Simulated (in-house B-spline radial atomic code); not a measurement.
Ionisation energies with and without relativity, with size and susceptibility from the Dirac run. Dirac energy differences include first-order Breit, QED and recoil terms. NIST's values go from ground level to ground level; the uncertainty of those that are theory runs from under 0.1 % in few-electron ions to several per cent in heavy many-electron ones. Computed with a radial B-spline atomic code at the basis-set limit: non-relativistic Hartree-Fock and Dirac-Hartree-Fock, averages of the configuration (point nuclei without relativity, finite nuclei with it).

```
 ion           configuration     configuration after  ionisation non-relativistic (eV)  ionisation Dirac Breit and QED (eV)  tabulated value (eV)    tabulated kind  radius at density 0.001 (bohr)  diamagnetic susceptibility (10⁻⁶ cm³/mol)
Ir6+           [Xe] 4f14 5d3           [Xe] 4f14 5d2                             88.77                                87.02                    89  tabulated theory                            2.82                                    -21.053
Pt6+           [Xe] 4f14 5d4           [Xe] 4f14 5d3                                 ?                                    ?                     ?  tabulated theory                               ?                                          ?
Au6+           [Xe] 4f14 5d5           [Xe] 4f14 5d4                             95.20                                93.31                    94  tabulated theory                           2.807                                    -21.844
Hg6+           [Xe] 4f14 5d6           [Xe] 4f14 5d5                             98.43                                96.47                    93          measured                           2.788                                    -22.121
Tl6+           [Xe] 4f14 5d7           [Xe] 4f14 5d6                            101.68                                99.64                  97.9  tabulated theory                           2.765                                    -22.335
Pb6+           [Xe] 4f14 5d8           [Xe] 4f14 5d7                            104.93                               102.83                 100.1  tabulated theory                           2.739                                    -22.496
Bi6+           [Xe] 4f14 5d9           [Xe] 4f14 5d8                            108.20                               106.02                   103  tabulated theory                           2.711                                    -22.611
Po6+          [Xe] 4f14 5d10           [Xe] 4f14 5d9                            111.49                               109.23                   108  tabulated theory                           2.683                                    -22.687
At6+      [Xe] 4f14 5d10 6s1          [Xe] 4f14 5d10                             76.71                                85.08                  85.1  tabulated theory                           2.922                                    -24.054
Rn6+      [Xe] 4f14 5d10 6s2      [Xe] 4f14 5d10 6s1                             79.52                                88.23                    88  tabulated theory                           3.011                                    -25.222
Fr6+  [Xe] 4f14 5d10 6s2 6p1      [Xe] 4f14 5d10 6s2                             72.93                                75.14                    80  tabulated theory                           3.178                                    -26.936
Ra6+  [Xe] 4f14 5d10 6s2 6p2  [Xe] 4f14 5d10 6s2 6p1                             76.18                                78.53                    82  tabulated theory                           3.238                                    -28.368
Ac6+  [Xe] 4f14 5d10 6s2 6p3  [Xe] 4f14 5d10 6s2 6p2                                 ?                                    ?                     ?  tabulated theory                               ?                                          ?
Th6+  [Xe] 4f14 5d10 6s2 6p4  [Xe] 4f14 5d10 6s2 6p3                             82.75                                85.41                    82  tabulated theory                           3.246                                    -30.564
Pa6+  [Xe] 4f14 5d10 6s2 6p5  [Xe] 4f14 5d10 6s2 6p4                                 ?                                    ?                     ?  tabulated theory                               ?                                          ?
 U6+  [Xe] 4f14 5d10 6s2 6p6  [Xe] 4f14 5d10 6s2 6p5                             89.42                                92.43                    89  tabulated theory                             3.2                                    -32.087
```

Q: Fill in the row of Pt6+.

A: ionisation non-relativistic (eV): 91.98; ionisation Dirac Breit and QED (eV): 90.16; tabulated value (eV): 91; radius at density 0.001 (bohr): 2.819; diamagnetic susceptibility (10⁻⁶ cm³/mol): -21.492.

Q: Fill in the row of Ac6+.

A: ionisation non-relativistic (eV): 79.45; ionisation Dirac Breit and QED (eV): 81.95; tabulated value (eV): 79; radius at density 0.001 (bohr): 3.253; diamagnetic susceptibility (10⁻⁶ cm³/mol): -29.565.

Q: Fill in the row of Pa6+.

A: ionisation non-relativistic (eV): 86.07; ionisation Dirac Breit and QED (eV): 88.90; tabulated value (eV): 85.1; radius at density 0.001 (bohr): 3.227; diamagnetic susceptibility (10⁻⁶ cm³/mol): -31.396.

Time and hardware: 64 timed runs behind this needed 0.07 to 2.6 s of wall time each (median 0.64 s), on one thread (processor not recorded).
